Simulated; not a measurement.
Reactions of C₂H₄FNO₂Si, SMILES `CO[SiH](F)N=C=O`.

Gas-phase electronic energies from the program, PBE0-D4/def2-TZVP geometries. CBS: MP2 limit from def2 TZ/QZ plus the TZ coupled-cluster correction, frozen cores. This one scheme is used for every species. Functionals use def2-TZVPP. def2 core potentials past Kr. For Ge, Se, Sn outer-core shells are correlated without core-valence functions, which leaves a few kJ/mol of doubt a bond. Scalar relativity is left out up to krypton. One conformer a species, not always the lowest.

```tsv
reaction	ωB97M-V (kcal/mol)	MP2/CBS(def2) (kcal/mol)
`CO[SiH](F)N=C=O` + `[SH][Al]([Cl])[Cl]` → `CO[SiH](F)S` + `O=C=[N][Al]([Cl])[Cl]`	5.4	5.9
`CO[SiH](F)N=C=O` + CH₃OH → `CO[SiH](F)OC` + `N=C=O`	-2.8	-1.8
`CO[SiH](F)N=C=O` + `F[SiH2]CC[SiH3]` → `CO[SiH](F)CC[SiH2]F` + `O=C=N[SiH3]`	2.4	2.8
`CO[SiH](F)N=C=O` + `CC(C)(C)Cl` → `O=C=N[SiH](F)Cl` + `COC(C)(C)C`	7.3	9.2
`CO[SiH](F)N=C=O` + `[SiH3][O][SnH2][Cl]` → `CO[SiH](F)O[SiH3]` + `O=C=[N][SnH2][Cl]`	-8.3	-8.0
`CO[SiH](F)N=C=O` + `C[O][GeH3]` → `CO[SiH](F)OC` + `O=C=[N][GeH3]`	-7.2	-7.1
`CO[SiH](F)N=C=O` + `C[SiH2]Cl` → `CO[SiH](C)F` + `O=C=N[SiH2]Cl`	2.8	2.8
`CO[SiH](F)N=C=O` + `[F][SnH]([F])[SiH3]` → `CO[SiH](F)[SiH3]` + `O=C=[N][SnH]([F])[F]`	27.6	27.6
`CO[SiH](F)N=C=O` + `[CH3][SnH2][SeH]` → `O=C=N[SiH2]F` + `C[O][SnH]([CH3])[SeH]`	23.6	20.7
`CO[SiH](F)N=C=O` + H₂Se → `CO[SiH](F)[SeH]` + `N=C=O`	11.6	10.7
```

(1) Give the CCSD(T)/CBS values in the same order. (An estimate is asked.)

Largest T1 diagnostic: 0.018, for `N=C=O`.

Results:

(1) The program gave: 5.8, -2.4, 3.0, 8.4, -8.3, -7.3, 2.9, 26.2, 21.4, 11.1 kcal/mol.

Wall-clock times of runs on species here (3 to 18 atoms): PBE0-D4/def2-TZVPP single point (29 runs), 0.56 to 27 s each on 2 to 4 threads, plus one NVIDIA H100 GPU for 6 of the runs; PBE0-D4/def2-TZVP vibrational analysis (24 runs), 4.5 s to 3 min each on 2 to 4 threads, plus one NVIDIA H100 GPU for 2 of the runs. They ran on various AMD EPYC, Arm Neoverse and Intel Xeon processors (where recorded). Some hosts and some GPUs were shared with other jobs. The program was a development build.
